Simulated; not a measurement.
The numbers below are computed, except where a source is named.
Fm+, 99 electrons, occupied as [Rn] 5f12 6f1 (not the ground configuration). Level of theory: Dirac Kohn-Sham, exchange-only B88, spin-unpolarised, spherical densities, point nucleus; open shells fill j = l - 1/2 first (a radial shooting solver on a logarithmic mesh with Libxc functionals).

Spin-orbit splittings of the eigenvalues, e(l+1/2) - e(l-1/2), with zeta = 2 splitting/(2l+1) and mean radii in bohr:

shell,occ.,splitting (eV),zeta (eV),<r> j=l-1/2,<r> j=l+1/2
2p,6,5858,3905,0.03948,0.05089
3p,6,1379,919.5,0.1208,0.1412
3d,10,264.4,105.8,0.1211,0.1270
4p,6,374.4,249.6,0.2759,0.3148
4d,10,66.32,26.53,0.3084,0.3195
4f,14,18.42,5.262,0.3023,0.3076
5p,6,97.03,64.69,0.5841,0.6659
5d,10,14.30,5.720,0.7283,0.7564
5f,12,1.957,0.5592,1.097,1.142
6p,6,14.67,9.779,1.402,1.684

Empty levels of this run are not shown, since the potential may be unsettled where no density lies.

Timing: the calculation behind this needed 0.46 s of wall time on one thread of Arm Neoverse N1. The host was shared with other jobs, which can slow a run.
